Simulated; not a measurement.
Cartesian coordinates in Å:
```
C 2.795 1.326 -1.012
Ge 1.561 0.281 -2.097
C 0.086 -0.256 -1.009
C -0.840 -0.599 -0.302
Si -2.236 -1.064 0.771
C -2.006 -0.388 2.478
F -2.303 -2.661 0.844
H 3.649 1.641 -1.614
H 3.153 0.728 -0.175
H 2.290 2.211 -0.624
H 0.999 1.105 -3.265
H 2.225 -0.995 -2.636
H -3.499 -0.601 0.150
H -1.969 0.704 2.448
H -2.832 -0.685 3.128
H -1.072 -0.749 2.915
```

Total charge 0; spin multiplicity 1.

List the r2SCAN/def2-TZVPP orbital energies in eV. (Estimate.)

The calculation gave: Occupied: -10834.43, -1791.92, -1349.51, -1199.57, -1199.55, -1199.55, -665.82, -273.19, -273.17, -272.82, -272.78, -167.70, -142.23, -117.43, -117.38, -117.36, -97.15, -97.08, -97.05, -30.95, -30.73, -30.69, -30.67, -30.61, -30.61, -19.46, -18.50, -18.39, -14.80, -13.85, -11.92, -11.21, -10.82, -10.76, -10.68, -10.33, -10.26, -9.74, -8.83, -8.80, -8.59, -8.27, -7.23, -7.05. Lowest empty: -1.31, -1.05, 0.87, 0.96, 1.29, 1.42, 1.67, 2.15.
